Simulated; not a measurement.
Consider the silylene formation by 1,1-elimination: `O[Si@@H](F)[C@@H]1CO1` → `FC1CO1` + `O[SiH]`.

Calculated with an electronic-structure code (gas phase, PBE0-D4/def2-TZVP geometries, no zero-point term in ΔE). CCSD(T)/CBS adds triple-zeta CCSD(T) − MP2 to the extrapolated MP2 energy (def2 sets, frozen cores). This one scheme is used for every species. Functionals use def2-TZVPP. One conformer a species, not always the lowest.

Is it downhill or uphill in electronic energy at CCSD(T)/CBS, and by how much? (Estimate.)

The program gave: Uphill: ΔE = +95.4 kcal/mol.

What do these levels give: ωB97X-V, ωB97M-V, B2PLYP, PBE, HF/def2-QZVPP, HF/CBS(def2)? (An estimate is asked.)

The calculation gave: ωB97X-V 94.0, ωB97M-V 91.7, B2PLYP 91.9, PBE 86.3, HF/def2-QZVPP 91.3, HF/CBS(def2) 91.4 kcal/mol.

Largest T1 diagnostic among the species: 0.016.

The D4 term adds +3.9 kcal/mol with B3LYP and +2.1 kcal/mol with PBE0; it sums over pairs of atoms, weighted by their polarisabilities, and B3LYP, whose exchange is more repulsive, gets the larger term. From PBE to PBE0 (25 % exact exchange), in def2-TZVPP and without D4, ΔE moves by +4.8 kcal/mol.

B3LYP here is the variant with VWN-RPA as its local correlation; programs differ in this.

Wall-clock times of runs on species here (4 to 11 atoms): PBE0-D4/def2-TZVPP single point (3 runs), 0.3 to 3.1 s each; CCSD(T)/def2-TZVPP single point (3 runs), 1 s to 4 min each. They ran on 2 to 4 threads of Arm Neoverse V2 (where recorded). Some hosts were shared, so the times are rough. The program was a development build.
